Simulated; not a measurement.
Computed with an electronic-structure code on PBE0-D4/def2-TZVP structures; ΔE is electronic, products minus reactants. CCSD(T)/CBS is the MP2 limit (def2-TZVPP, def2-QZVPP) plus CCSD(T) − MP2 in def2-TZVPP, frozen cores. DFT in def2-TZVPP. B3LYP here is the variant with VWN-RPA as its local correlation; programs differ in this. For Ti outer-core shells are correlated without core-valence functions, which leaves a few kJ/mol of doubt a bond. Scalar relativity is left out up to krypton. Each species was taken in one conformer, which may not be the lowest.

Consider the ligand exchange at a Ti–N bond: `CC(C)[NH][Ti]([Cl])([Cl])[Cl]` + `CCNC` → `CC[N](C)[Ti]([Cl])([Cl])[Cl]` + `CC(C)N`.

Question: Is it downhill or uphill in electronic energy at CCSD(T)/CBS, and by how much? (An estimate is asked.)

Answer: Computed: Downhill: ΔE = -3.8 kcal/mol.

Question: What do these levels give: PBE0-D4, B3LYP-D4, MP2/def2-SVP, SCS-MP2/def2-TZVPP, CCSD/def2-TZVPP, MP2/CBS(def2)? (Estimate.)

Answer: The calculation gave: PBE0-D4 -2.7, B3LYP-D4 -2.7, MP2/def2-SVP -5.0, SCS-MP2/def2-TZVPP -4.4, CCSD/def2-TZVPP -3.0, MP2/CBS(def2) -5.4 kcal/mol.

Largest T1 diagnostic among the species: 0.023, so the coupled-cluster value is less sure than usual.

The D4 term adds −0.9 kcal/mol with B3LYP and −0.5 kcal/mol with PBE0; it sums over pairs of atoms, weighted by their polarisabilities, and B3LYP, whose exchange is more repulsive, gets the larger term. Leaving LDA and LC-ωPBE aside and taking each functional with its dispersion term where it has one, the values, not all of them listed here, spread over 1.3 kcal/mol, from PBE-QIDH to BHLYP-D4. LDA lies −1.2 kcal/mol from PBE without D4.

Wall-clock times of runs on species here (13 to 16 atoms): BHLYP-D4/def2-TZVPP single point (4 runs), 2.1 to 14 s each on 4 to 5 threads, plus one NVIDIA H100 GPU for 2 of the runs; PBE0-D4/def2-TZVP vibrational analysis (4 runs), 1.7 to 4.6 min each on 4 to 5 threads, plus one NVIDIA H100 GPU for 2 of the runs. They ran on AMD EPYC 7R13 or Arm Neoverse V2 (where recorded). Some hosts and some GPUs were shared, so the times are rough. The program was a development build.
